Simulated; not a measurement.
Rn2+, 84 electrons, occupied as [Hg] 6p4.

Method: scalar-relativistic Kohn-Sham, PBE, spin-polarised, spherical densities, point nucleus; open shells are filled with parallel spins first (spin-orbit coupling, left out, can overturn this in heavy ions); computed with a radial shooting solver on a logarithmic mesh with Libxc functionals.

Energy parts (hartree):
part                       energy
total                 -23555.4444
kinetic                27035.4384
electron-nucleus      -59062.1043
Hartree                 8890.1675
exchange-correlation    -418.9460

Orbitals (lengths in bohr, moments of r in powers of bohr; r(max) is where P^2 peaks):
| orbital | occ. | eigenvalue (hartree) | <r^2> | r(max) |
|---|---|---|---|---|
| 1s up | 1 | -3626.165 | 0.0003147 | 0.009115 |
| 1s down | 1 | -3626.163 | 0.0003147 | 0.009115 |
| 2s up | 1 | -660.9014 | 0.004747 | 0.05338 |
| 2s down | 1 | -660.9007 | 0.004747 | 0.05338 |
| 2p up | 3 | -560.2585 | 0.004119 | 0.04490 |
| 2p down | 3 | -560.2572 | 0.004119 | 0.04490 |
| 3s up | 1 | -162.6409 | 0.03045 | 0.1507 |
| 3s down | 1 | -162.6398 | 0.03045 | 0.1507 |
| 3p up | 3 | -134.1962 | 0.03196 | 0.1519 |
| 3p down | 3 | -134.1950 | 0.03196 | 0.1519 |
| 3d up | 5 | -107.0147 | 0.02652 | 0.1239 |
| 3d down | 5 | -107.0135 | 0.02652 | 0.1239 |
| 4s up | 1 | -39.33409 | 0.1434 | 0.3373 |
| 4s down | 1 | -39.33225 | 0.1434 | 0.3373 |
| 4p up | 3 | -30.02530 | 0.1654 | 0.3577 |
| 4p down | 3 | -30.02335 | 0.1654 | 0.3577 |
| 4d up | 5 | -19.81986 | 0.1832 | 0.3622 |
| 4d down | 5 | -19.81766 | 0.1832 | 0.3622 |
| 4f up | 7 | -8.69721 | 0.1962 | 0.3208 |
| 4f down | 7 | -8.69479 | 0.1962 | 0.3208 |
| 5s up | 1 | -8.14346 | 0.6606 | 0.7194 |
| 5s down | 1 | -8.13822 | 0.6606 | 0.7195 |
| 5p up | 3 | -5.42791 | 0.8519 | 0.8006 |
| 5p down | 3 | -5.42281 | 0.8507 | 0.8008 |
| 5d up | 5 | -2.43091 | 1.322 | 0.9346 |
| 5d down | 5 | -2.42043 | 1.308 | 0.9341 |
| 6s up | 1 | -1.51092 | 3.661 | 1.634 |
| 6s down | 1 | -1.46174 | 3.627 | 1.621 |
| 6p up | 3 | -0.94132 | 5.625 | 1.985 |
| 6p down | 1 | -0.88543 | 5.712 | 1.976 |

The highest occupied level is 6p down at -24.094 eV. The density falls to 0.001 e/bohr^3 at r = 4.01 bohr.

Time and hardware: the calculation behind this took 0.32 s of wall time on one thread (processor not recorded).
